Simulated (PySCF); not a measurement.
**[Pb(CCH)3]+ at several levels of theory**

Computed with PySCF 2.14.0 (density fitting, no spin-orbit coupling) at the geometry relaxed with TPSS:

```xyz
10
[Pb(CCH)3]+ (singlet)
Pb    0.7231    0.0000    0.0000
C    -0.3159    0.0000    1.8191
C    -0.9002    0.0000    2.8946
H    -1.4190    0.0000    3.8440
C    -0.3159    0.0000   -1.8191
C    -0.9002    0.0000   -2.8946
H    -1.4190    0.0000   -3.8440
C     2.8183    0.0000    0.0000
C     4.0424    0.0000    0.0000
H     5.1243    0.0000    0.0000
```

```json
{"level": "TPSS", "basis": "Pb def2-SVP with ECP60, C def2-SVP, H def2-SVP", "state": "singlet", "HOMO (eV)": "-11.82", "gap (eV)": "3.20", "charge on Pb1 (e)": "0.93", "dipole about the centre of mass (D)": "0.07", "largest force component (eV/Å)": "0.02"}
{"level": "revPBE", "basis": "the same", "state": "singlet", "HOMO (eV)": "-11.75", "gap (eV)": "3.11", "charge on Pb1 (e)": "0.87", "dipole about the centre of mass (D)": "0.07", "largest force component (eV/Å)": "0.42"}
{"level": "BLYP", "basis": "the same", "state": "singlet", "HOMO (eV)": "-11.59", "gap (eV)": "2.98", "charge on Pb1 (e)": "0.74", "dipole about the centre of mass (D)": "0.07", "largest force component (eV/Å)": "0.22"}
{"level": "r2SCAN", "basis": "the same", "state": "singlet", "HOMO (eV)": "-12.10", "gap (eV)": "3.44", "charge on Pb1 (e)": "0.98", "dipole about the centre of mass (D)": "0.07", "largest force component (eV/Å)": "0.39"}
{"level": "TPSS", "basis": "Pb def2-TZVP with ECP60, C def2-TZVP, H def2-TZVP", "state": "singlet", "HOMO (eV)": "-11.86", "gap (eV)": "3.25", "charge on Pb1 (e)": "1.44", "dipole about the centre of mass (D)": "0.07", "largest force component (eV/Å)": "0.79"}
{"level": "TPSS", "basis": "Pb x2c-SVPall, C x2c-SVPall, H x2c-SVPall", "state": "singlet", "HOMO (eV)": "-11.82", "gap (eV)": "3.19", "charge on Pb1 (e)": "1.14", "dipole about the centre of mass (D)": "0.07", "largest force component (eV/Å)": "0.20"}
```

Charges are Mulliken's, which hang on the basis. The relaxation used the grid (50, 194), these runs (75, 302) or, all-electron (x2c bases, spin-free X2C Hamiltonian), (99, 590).

**Question.** What does CAM-B3LYP with Pb def2-SVP with ECP60, C def2-SVP, H def2-SVP give here?

**Answer.** state singlet, HOMO (eV) -14.38, gap (eV) 7.17, charge on Pb1 (e) 0.90, dipole about the centre of mass (D) 0.07, largest force component (eV/Å) 1.39. Time: 9.7 s on 2 threads of Arm Neoverse V1, on a shared host, from an already converged density.

In the first row's basis the gap widens with exact exchange: 3.0 to 3.4 eV for BLYP, revPBE, TPSS, r2SCAN (none); 7.2 eV for CAM-B3LYP (rising or full at long range).

No frequency check is given that shows the relaxed geometry to be a minimum.
